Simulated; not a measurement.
Results of a calculation; reference values are marked as such.
Problem. Numerical settings for neutral berkelium, [Rn] 5f9 7s2. Code: a radial shooting solver on a logarithmic mesh with Libxc functionals. Model: non-relativistic Kohn-Sham, PBE, spin-polarised, spherical densities, point nucleus; open shells are filled with parallel spins first (spin-orbit coupling, left out, can overturn this in heavy ions); relativity is left out, which matters for an element this heavy. The defaults (mesh step 0.008 in ln r, mesh end at 40 bohr or more with all orbitals vanishing there, Anderson mixing 0.5 over 9 steps, residual threshold near 1e-9 with the energy settled to 1e-9 hartree or 1e-11 of itself, here a cap of 97 iterations) give E = -29104.711 hartree and 7s at -3.218 eV in 14 iterations. Run on one thread of a shared host, so times are rough (Arm Neoverse V1): 0.29 s of CPU time, 0.29 s wall, 14 iterations on 2728 mesh points. One setting is changed at a time: mesh step in ln r 0.02; mesh step in ln r 0.12; mesh step in ln r 0.012; mesh end (bohr) 5; mesh end (bohr) 3; residual threshold 0.1; residual threshold 1e-16; mixing 2.5; linear mixing, mixing 0.8; linear mixing, mixing 0.5; mixing history 20; iteration cap 5. Which runs fail to converge, and which converge to a wrong energy?

Solution. Not converged within the cap: mesh step in ln r 0.12; residual threshold 1e-16; linear mixing, mixing 0.8; iteration cap 5. Settled on a wrong energy, with an occupied level pushed above zero by the early mesh end: mesh end (bohr) 5 (+0.448 hartree); mesh end (bohr) 3 (+5.13 hartree). Apart from these: no run marked as converged misses the energy by more than 1 mhartree.
